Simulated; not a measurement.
Computed with an electronic-structure code on PBE0-D4/def2-TZVP structures; ΔE is electronic, products minus reactants. CCSD(T)/CBS adds triple-zeta CCSD(T) − MP2 to the extrapolated MP2 energy (def2 sets, frozen cores). This one scheme is used for every species. DFT in def2-TZVPP. For Se outer-core shells are correlated without core-valence functions, which leaves a few kJ/mol of doubt a bond. Scalar relativity is left out up to krypton. One conformer a species, not always the lowest.

`BOC(=C)[SiH3]` + H₂Se → `C=C([SiH3])[SeH]` + `BO`  (substitution at a C–O bond)

```csv
level,ΔE (kcal/mol)
ωB97M-V,-7.8
CCSD/def2-TZVPP,-9.2
```

Problem. What does CCSD(T)/CBS give? (An estimate is asked.)

Solution. Computed: -9.8 kcal/mol. The listed levels differ from it by 2.0, 0.6 kcal/mol.

Largest T1 diagnostic among the species: 0.014.

In def2-TZVPP, CCSD(T) changes the Hartree–Fock value by −2.6 kcal/mol (the triples alone add −0.3 kcal/mol) and MP2 changes it by −5.3 kcal/mol.

CCSD(T)/CBS has its own doubt, a few kJ/mol and more with outer-core shells, so smaller differences from it don't rank the levels.

Wall times of runs on species here (3 to 12 atoms): PBE0-D4/def2-TZVPP single point (4 runs), 0.56 to 6 s each; CCSD(T)/def2-TZVPP single point (4 runs), 1.4 s to 2.8 min each. They ran on 2 to 4 threads of various AMD EPYC and Arm Neoverse processors (where recorded). Some hosts were shared, so the times are rough. The program was a development build.
